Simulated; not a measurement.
Isomers of C2H7FSi2, relaxed with PBE0-D4/def2-TZVP; electronic energies, one conformer each and not always the lowest. Functionals use def2-TZVPP; CBS adds triple-zeta CCSD(T) − MP2 to the MP2 limit of def2-TZVPP and def2-QZVPP.

Question: Order them by energy at frozen-core CCSD(T)/CBS, lowest first. (An estimate is asked.)
A. `C[Si@H]1[SiH2][C@H]1F`
B. `C[C@H]1[SiH2][Si@@H]1F`
C. `FC1([SiH3])C[SiH2]1`
D. `FC1[SiH2]C[SiH2]1`
E. `FC1C[SiH2][SiH2]1`
F. `F[SiH2]C1C[SiH2]1`
G. `CC1(F)[SiH2][SiH2]1`

Answer: F (0.0 kcal/mol), B (8.7 kcal/mol), D (34.2 kcal/mol), E (43.8 kcal/mol), A (60.8 kcal/mol), C (62.2 kcal/mol), G (63.3 kcal/mol).

Question: How do B3LYP-D4, HF/CBS(def2), ωB97M-V, PBE0-D4 place them (kcal/mol, against `F[SiH2]C1C[SiH2]1`)? (An estimate is asked.)

Answer: Computed: 
| isomer | B3LYP-D4 | HF/CBS(def2) | ωB97M-V | PBE0-D4 |
| --- | --- | --- | --- | --- |
| `FC1[SiH2]C[SiH2]1` | 32.0 | 35.4 | 32.0 | 30.1 |
| `CC1(F)[SiH2][SiH2]1` | 59.5 | 68.0 | 62.2 | 57.4 |
| `FC1C[SiH2][SiH2]1` | 41.3 | 45.9 | 42.5 | 38.6 |
| `C[Si@H]1[SiH2][C@H]1F` | 56.1 | 68.3 | 56.6 | 54.6 |
| `C[C@H]1[SiH2][Si@@H]1F` | 7.4 | 11.3 | 9.2 | 5.8 |
| `FC1([SiH3])C[SiH2]1` | 58.7 | 64.2 | 60.0 | 58.6 |

B3LYP here is the variant with VWN-RPA as its local correlation; programs differ in this.

Wall-clock times of runs on species here (12 atoms): PBE0-D4/def2-TZVPP single point (7 runs), 2 to 3.5 s each; PBE0-D4/def2-TZVP vibrational analysis (2 runs), 2.9 to 3.2 min each. They ran on 4 threads of various Arm Neoverse and Intel Xeon processors (where recorded). Some hosts were shared, so the times are rough. The program was a development build.
